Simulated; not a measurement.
Program: an electronic-structure code. Geometries: PBE0-D4/def2-TZVP. ΔE: electronic, gas phase. CCSD(T)/CBS is the MP2 limit (def2-TZVPP, def2-QZVPP) plus CCSD(T) − MP2 in def2-TZVPP, frozen cores. This one scheme is used for every species. DFT in def2-TZVPP. B3LYP here is the variant with VWN-RPA as its local correlation; programs differ in this. HSE06 is defined as in plane-wave codes. One conformer a species, not always the lowest.

Consider the cleavage of the Si–Si bond: `C[SiH2][SiH2]Cl` + ethanol → `CCO[SiH2]Cl` + `C[SiH3]`.

```csv
level,ΔE (kJ/mol),difference from CCSD(T)/CBS
LDA (SPW92),-92.9,16.3
PBE-D4,-86.0,23.2
revPBE-D4,-87.3,21.9
BLYP-D4,-105.4,3.8
r2SCAN-D4,-105.2,4.0
PBE0-D4,-91.9,17.3
B3LYP-D4,-109.0,0.2
r2SCANh-D4,-105.8,3.4
r2SCAN0-D4,-106.7,2.5
HSE06-D4,-91.7,17.5
BHLYP-D4,-116.8,-7.6
CAM-B3LYP-D4,-116.5,-7.3
ωB97X-V,-107.6,1.6
B2PLYP,-115.1,-5.9
PBE-QIDH,-105.6,3.6
PBE,-86.7,22.5
revPBE,-84.4,24.8
r2SCAN,-105.3,3.9
PBE0,-92.7,16.5
B3LYP,-110.3,-1.1
r2SCANh,-105.9,3.3
r2SCAN0,-106.9,2.3
HSE06,-92.5,16.7
BHLYP,-119.7,-10.5
CAM-B3LYP,-117.5,-8.3
LC-ωPBE,-101.4,7.8
RPA@PBE/def2-TZVPP,-111.3,-2.1
HF/def2-SVP,-119.5,-10.3
CCSD/def2-SVP,-108.2,1.0
CCSD(T)/def2-SVP,-107.0,2.2
HF/def2-TZVPP,-130.4,-21.2
MP2/def2-TZVPP,-118.1,-8.9
SCS-MP2/def2-TZVPP,-121.0,-11.8
CCSD/def2-TZVPP,-113.0,-3.8
HF/def2-QZVPP,-132.2,-23.0
MP2/def2-QZVPP,-117.8,-8.6
SCS-MP2/def2-QZVPP,-120.6,-11.4
HF/CBS(def2),-132.4,-23.2
MP2/CBS(def2),-116.5,-7.3
CCSD/CBS(def2),-111.4,-2.2
CCSD(T)/CBS,-109.2,0
```

Largest T1 diagnostic among the species: 0.010.

From BLYP to BHLYP (50 % exact exchange), in def2-TZVPP and without D4, ΔE moves by −13.6 kJ/mol. Leaving LDA and LC-ωPBE aside and taking each functional with its dispersion term where it has one, the values spread over 30.8 kJ/mol, from BHLYP-D4 to PBE-D4. LDA lies −6.2 kJ/mol from PBE without D4. In def2-TZVPP, CCSD(T) changes the Hartree–Fock value by +19.6 kJ/mol (the triples alone add +2.2 kJ/mol) and MP2 changes it by +12.3 kJ/mol.

CCSD(T)/CBS has its own doubt, a few kJ/mol and more with outer-core shells, so smaller differences from it don't rank the levels.

Wall times of runs on species here (8 to 12 atoms): BLYP-D4/def2-TZVPP single point (4 runs), 0.65 to 5 s each; PBE0-D4/def2-TZVPP single point (4 runs), 0.7 to 8.5 s each; CCSD(T)/def2-SVP single point (4 runs), 0.35 to 11 s each; r2SCANh-D4/def2-TZVPP single point (4 runs), 1.2 to 12 s each; MP2/def2-QZVPP single point (2 runs), 15 to 43 s each; PBE0-D4/def2-TZVP vibrational analysis (4 runs), 18 s to 7.8 min each. They ran on 2 to 4 threads of Arm Neoverse N1 or Arm Neoverse V2 (where recorded). Some hosts were shared, and the program was a development build.
